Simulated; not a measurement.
The numbers below are computed, except where a source is named.
Sn+, configuration [Kr] 4d10 5s2 5p1.

Level of theory: Dirac Kohn-Sham, exchange-only PBE, spin-unpolarised, spherical densities, finite nucleus; open shells fill j = l - 1/2 first; Fermi nuclear charge, rms radius 4.6519 fm (a radial shooting solver on a logarithmic mesh with Libxc functionals).

Energy parts (hartree):
part                    energy
total              -6175.98563
kinetic             6505.33614
electron-nucleus  -14982.54429
Hartree             2463.58946
exchange            -162.36694

Orbitals (lengths in bohr, moments of r in powers of bohr; r(max) is where P^2 peaks):
| orbital | occ. | eigenvalue (hartree) | <r> | r(max) |
|---|---|---|---|---|
| 1s1/2 | 2 | -1065.781 | 0.02905 | 0.01877 |
| 2s1/2 | 2 | -161.0559 | 0.1251 | 0.1062 |
| 2p1/2 | 2 | -150.4644 | 0.1058 | 0.08179 |
| 2p3/2 | 4 | -141.9874 | 0.1112 | 0.08631 |
| 3s1/2 | 2 | -31.26887 | 0.3391 | 0.3078 |
| 3p1/2 | 2 | -26.96605 | 0.3299 | 0.2941 |
| 3p3/2 | 4 | -25.41838 | 0.3411 | 0.3044 |
| 3d3/2 | 4 | -17.81183 | 0.3125 | 0.2493 |
| 3d5/2 | 6 | -17.49230 | 0.3161 | 0.2522 |
| 4s1/2 | 2 | -5.15779 | 0.8186 | 0.7458 |
| 4p1/2 | 2 | -3.72739 | 0.8658 | 0.7718 |
| 4p3/2 | 4 | -3.44877 | 0.8956 | 0.7964 |
| 4d3/2 | 4 | -1.21381 | 1.091 | 0.8813 |
| 4d5/2 | 6 | -1.17551 | 1.105 | 0.8910 |
| 5s1/2 | 2 | -0.61812 | 2.330 | 1.990 |
| 5p1/2 | 1 | -0.36104 | 2.906 | 2.386 |
| 5p3/2 | 0 | -0.34128 | 3.025 | 2.484 |
| 6s1/2 | 0 | -0.15326 | 6.083 | 5.541 |

The highest occupied level is 5p1/2 at -9.824 eV. The density falls to 0.001 e/bohr^3 at r = 4.24 bohr. The electron density at the nucleus is 1.912e+05 e/bohr^3. Summed over all electrons, <r^2> = 45.71 bohr^2, which gives a Langevin (diamagnetic) susceptibility term of -36.2 x 10^-6 cm^3/mol. For comparison, the ionisation energy in NIST's Atomic Spectra Database is 14.633 eV (measured). In exact Kohn-Sham theory the highest level is minus the ionisation energy, but local and semilocal functionals leave it too shallow, through self-interaction and a potential that decays too fast; potentials with the right tail come closer.

Beside tabulated values, note that spin-unpolarised runs miss the spin-polarisation part of the exchange energy of open shells.

Timing: the run behind this took 0.19 s of wall time on one thread (processor not recorded).
